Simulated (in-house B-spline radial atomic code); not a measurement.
Ionisation energies along the 69-electron series, configuration [Xe] 4f14 5d1, as differences of self-consistent energies. NIST's values go from ground level to ground level; the uncertainty of those that are theory runs from under 0.1 % in few-electron ions to several per cent in heavy many-electron ones. Computed with an all-electron radial atomic-structure program (B-spline basis): non-relativistic Hartree-Fock, average of the configuration, point nuclei.

This level leaves out relativity, spin-orbit splitting included, which matters for heavy ions.

```tsv
ion	configuration after	ionisation energy (eV)	IE/(q+1)² (eV)	-ε less Coulomb ΔSCF (eV)	tabulated value (eV)	tabulated kind	computed minus tabulated (eV)
Pt9+	[Xe] 4f14	144.5	1.4452	0.45005	144.9	semi-empirical	-0.4
Au10+	[Xe] 4f14	167.9	1.3872	0.4585	168.2	semi-empirical	-0.3
Hg11+	[Xe] 4f14	192.5	1.3365	0.46615	192.7	semi-empirical	-0.2
Tl12+	[Xe] 4f14	218.3	1.2917	0.47319	218.3	semi-empirical	0.0
Pb13+	[Xe] 4f14	245.4	1.2519	0.47977	245.1	semi-empirical	0.3
Bi14+	[Xe] 4f14	273.7	1.2163	0.48599	272.6	semi-empirical	1.1
Po15+	[Xe] 4f14	303.2	1.1843	0.4919	304	tabulated theory	-0.8
At16+	[Xe] 4f14	333.9	1.1552	0.49756	335	tabulated theory	-1.1
Rn17+	[Xe] 4f14	365.7	1.1288	0.503	367	tabulated theory	-1.3
```

How far is this level of theory from the measured and semi-empirical values?

Over those 6 rows the differences run from -0.381 to +1.07 eV (mean absolute value 0.39 eV). The calculation leaves out relativity, correlation and, in open shells, the multiplet splittings that an average leaves out.

Timing: 18 timed runs behind this needed 0.06 to 0.13 s of wall time each (median 0.1 s), on one thread (processor not recorded).
